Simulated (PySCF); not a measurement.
Species: CH5O2Si2 (doublet state).
Cartesian coordinates in Å at the GFN2-xTB level; atoms count from 1:
```
atom  x, y, z in Å
O1    -3.0964   -0.4988    0.5003
C2    -1.9289   -0.2635    0.7024
Si3   -0.5518   -0.5065   -0.5967
O4     0.7775    0.0295    0.1582
Si5    2.3006    0.5390    0.3984
H6    -1.6210    0.1139    1.7042
H7    -0.7999    0.2989   -1.7916
H8    -0.3529   -1.9180   -0.9161
H9     2.1972    1.8914    0.9182
H10    3.0845    0.3188   -0.8055
```

The hyperfine couplings belong to this conformer and change with its torsions.

The species is `O=C[SiH2]O[SiH2]` [radical].

Computed with PySCF, UKS B3LYP, pcH-1 on C H O Si, non-relativistic, mean-field spin-orbit, GIAO. Geometry: GFN2-xTB, one conformer, isolated molecule. The geometry wasn't refined by DFT: couplings that depend on bond lengths, twists or pyramidal angles can differ widely from those at the functional's own minimum, by a factor of two or more for some ions and for spin on atoms past the first row. No stability test was run, so a lower SCF solution isn't excluded.

Principal values of hyperfine tensors in MHz (contact, dipolar and spin–orbit terms together), for some of the nuclei:

| atom | isotope | A1 | A2 | A3 |
| --- | --- | --- | --- | --- |
| Si5 | 29Si | -724.73 | -482.81 | -482.16 |
| H9 | 1H | 78.06 | 87.93 | 95.17 |
| H10 | 1H | 75.86 | 85.80 | 93.26 |
| H7 | 1H | 6.97 | 7.40 | 10.59 |
| Si3 | 29Si | -9.31 | -5.14 | -4.89 |
| C2 | 13C | -1.07 | -1.03 | -0.39 |
| H8 | 1H | -0.55 | -0.34 | 3.23 |
| O1 | 17O | -0.28 | -0.06 | 0.26 |

Problem. Give the isotropic coupling of each nucleus in MHz and in mT (g = 2.0025), and the anisotropic part.

Solution. a_iso is a third of the trace, T = A − a_iso, and a(mT) = a(MHz)/(g × 13.996). The tensors hold a spin–orbit part: the run splits a_iso into a_FC + a_SO, and T includes its anisotropic share.

| atom | a_iso (MHz) | a_FC | a_SO | a_iso (mT) | T1 | T2 | T3 |
| --- | --- | --- | --- | --- | --- | --- | --- |
| Si5 | -563.23 | -564.31 | 1.08 | -20.095 | -161.50 | 80.43 | 81.07 |
| H9 | 87.06 | 87.05 | 0.01 | 3.106 | -8.99 | 0.88 | 8.12 |
| H10 | 84.97 | 84.97 | 0.01 | 3.032 | -9.11 | 0.82 | 8.29 |
| H7 | 8.32 | 8.32 | 0.00 | 0.297 | -1.35 | -0.92 | 2.27 |
| Si3 | -6.45 | -6.47 | 0.02 | -0.230 | -2.86 | 1.31 | 1.55 |
| C2 | -0.83 | -0.83 | 0.00 | -0.030 | -0.24 | -0.20 | 0.44 |
| H8 | 0.78 | 0.78 | 0.00 | 0.028 | -1.33 | -1.12 | 2.45 |
| O1 | -0.03 | -0.03 | 0.00 | -0.001 | -0.25 | -0.03 | 0.29 |

Problem. What spin density at the nucleus of H10 lies behind its contact coupling (g_N = 5.58569)?

Solution. a_FC = 800.24 MHz bohr³ × g_N × ρ(0)/(2S). With a_FC = 84.97 MHz and 2S = 1, ρ(0) = 0.01901 bohr⁻³. In magnitude that is 6.0 % of the 1/π = 0.318 of a free hydrogen atom.

Problem. O4 (17O, g_N = -0.75752) isn't in the table. Its spin density at the nucleus is 0.05709 bohr⁻³. What is its contact coupling?

Solution. By the same relation, a_FC = -34.6 MHz. The spin–orbit term adds -0.08 MHz. Its full tensor has the principal values -59.97, -22.47, -21.61 MHz.

Problem. Name the largest traceless tensor T of the table and describe it.

Solution. Si5: -161.5, 80.4, 81.1 MHz (the dipolar term alone has -160.5, 80.1, 80.4), axial, in the ratio +1:+1:−2, the form that spin in one p orbital centred on that nucleus gives (the nuclear moment is negative).

The run took 28 s of wall time (grids of density and orbitals included) on an Arm Neoverse V2 with one thread, shared host with 32 logical CPUs at a one-minute load of 13, and the process peaked at 0.72 GiB of memory.
